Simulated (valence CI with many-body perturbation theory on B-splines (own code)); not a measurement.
Results of a calculation; reference values are marked as such.
## Sensitivity of CI+MBPT for Mc11+

Method: relativistic CI+MBPT: four valence electrons over a frozen Dirac-Fock core [Rn] 5f14, radial functions for each j: 6 s, 6 p, 5 d, 5 f, 1 g, with the one-electron correlation potential Σ1 (screened to all orders), the two-electron term Σ2, the three-electron term Σ3, Breit, model QED; selected single and double excitations, second order for the rest, scaled by the run's own slope (own B-spline code, finite nucleus).

No measured spectrum was set against this ion. As an estimate, terms of the open shell hold to 2 to 4 % of their energy, and close levels can change places. Only levels of the ground parity were solved; by the run's estimate the other parity begins above the list, which can be wrong where configurations are misplaced. The start configuration was taken from a lighter ion of the sequence.

The reference run has the lowest level (6d3/2^4) J=0 and an ionisation energy of 182.887 eV. Its largest variational space holds 9997 state functions.

Levels are named by their leading jj configuration (3d3/2^4 stands for four electrons in 3d with j = 3/2), which in mixed levels can hold well under half, so a name can repeat and another be missing. Letters in brackets count levels of one name in rising energy.

Changed runs:
A. core polarisation of operators on → off; QED terms on → off
B. Breit term on → off
C. box radius (bohr) 12.138 → 13.7
D. highest l in the core sums 6 → 2 (bad on purpose)

Excitation energies of the reference run in cm⁻¹, and shifts in cm⁻¹:

```tsv
Level	Reference	A	B	C	D
(6d3/2^3 6d5/2) J=1	43385	-125	+635	-0.1	+14
(6d3/2^3 6d5/2) J=2	58291	-138	+698	-0.2	+121
(6d3/2^3 6d5/2) J=4	58412	-125	+661	-0.1	+861
(6d3/2^3 6d5/2) J=3	62760	-133	+684	-0.2	+557
(6d3/2^2 6d5/2^2) J=0 [a]	97728	-251	+1250	-0.2	-1430
(6d3/2^2 6d5/2^2) J=2 [a]	98628	-248	+1209	-0.2	-532
(6d3/2^2 6d5/2^2) J=4 [a]	101480	-252	+1295	-0.2	+392
(6d3/2^2 6d5/2^2) J=3 [a]	102580	-250	+1270	-0.3	+157
(6d3/2^2 6d5/2^2) J=5	108540	-249	+1295	-0.3	+1180
(6d3/2^2 6d5/2^2) J=1	110485	-272	+1271	-0.3	-1186
(6d3/2^2 6d5/2^2) J=6	112948	-250	+1319	-0.3	+1725
(6d3/2^2 6d5/2^2) J=3 [b]	116116	-255	+1259	-0.3	-268
Ionisation energy (eV)	182.887	-0.034	+0.110	-0.00028	-1.668
```

Timing: 5 timed runs behind this took 52 to 89 s of wall time each (median 84 s), on one thread of Arm Neoverse V1. The hosts were shared with other jobs, which can slow a run.
